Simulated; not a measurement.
Isomers of C14H17Ru⁺ (singlet), relaxed with r2SCAN-D4/def2-SVP; total energies from the program at PBE0-D4/def2-TZVP.

```
isomer                      description  energy (Eh)
     A     [RuCp(C6H5iPr)]+ (C14H17Ru⁺)   -638.07066
     B  [RuCp(mesitylene)]+ (C14H17Ru⁺)   -638.08593
```

In the def2 sets Ru takes a core potential; there is no spin–orbit coupling. Single mean-field runs in def2-TZVP are fitted with def2-universal-jkfit.

Q: Work out the relative energies (1 Eh = 2625.5 kJ/mol) and the Boltzmann populations at 500 K from electronic energies alone (R = 8.314 J/mol/K).

A: ΔE: A 40.1, B 0.0 kJ/mol. RT = 4.16 kJ/mol. Factors exp(−ΔE/RT): A 6.51e-05, B 1; sum 1.000. Populations: A 0.0 %, B 100.0 %. Zero-point energy, vibrational entropy and symmetry numbers are left out and can shift these; an error of 4 kJ/mol changes a ratio by a factor of 2.6. Over the other density-functional and correlated levels in def2 sets, the gap between B and A ranges from 39 to 43 kJ/mol.

Run times: of two timed runs behind this (PBE0-D4/def2-TZVP single point; inputs of 32 atoms), the shorter needed 2.9 s of wall time and the longer 3.2 s, on one NVIDIA H100 GPU, with 2 threads of AMD EPYC 7R13. The hosts and some GPUs were shared with other jobs. The program was a development build.
